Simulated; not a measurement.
Species: Th72+. Configuration: [Ar].

Method: Dirac Kohn-Sham, relativistic LDA (MacDonald-Vosko exchange, VWN5 correlation), spin-unpolarised, spherical densities, finite nucleus; Fermi nuclear charge, rms radius 5.7848 fm; computed with a radial shooting solver on a logarithmic mesh with Libxc functionals.

Energy parts (hartree):
part                       energy
total                 -20229.6366
kinetic                25410.2018
electron-nucleus      -47404.4074
Hartree                 1928.6760
exchange-correlation    -164.1070

Orbitals (lengths in bohr, moments of r in powers of bohr; r(max) is where P^2 peaks):
orbital,occ.,eigenvalue (hartree),r(max),<r>
1s1/2,2,-4224.989,0.008504,0.01418
2s1/2,2,-961.5089,0.05028,0.05829
2p1/2,2,-937.6114,0.03607,0.04732
2p3/2,4,-811.5154,0.04459,0.05695
3s1/2,2,-378.3545,0.1369,0.1439
3p1/2,2,-369.3115,0.1262,0.1342
3p3/2,4,-335.7661,0.1414,0.1490
3d3/2,0,-324.0148,0.1070,0.1267
3d5/2,0,-316.6057,0.1111,0.1312
4s1/2,0,-198.4392,0.2752,0.2723

The highest occupied level is 3p3/2 at -9136.7 eV. Summed over all electrons, <r^2> = 0.2228 bohr^2, which gives a Langevin (diamagnetic) susceptibility term of -0.176 x 10^-6 cm^3/mol. The electron density at the nucleus is 5.102e+06 e/bohr^3. For comparison, the ionisation energy in NIST's Atomic Spectra Database is 9220 eV (theoretical). In exact Kohn-Sham theory the highest level is minus the ionisation energy, but local and semilocal functionals leave it too shallow, through self-interaction and a potential that decays too fast; potentials with the right tail come closer.

Run time: the calculation behind this took 0.06 s of wall time on one thread (processor not recorded).
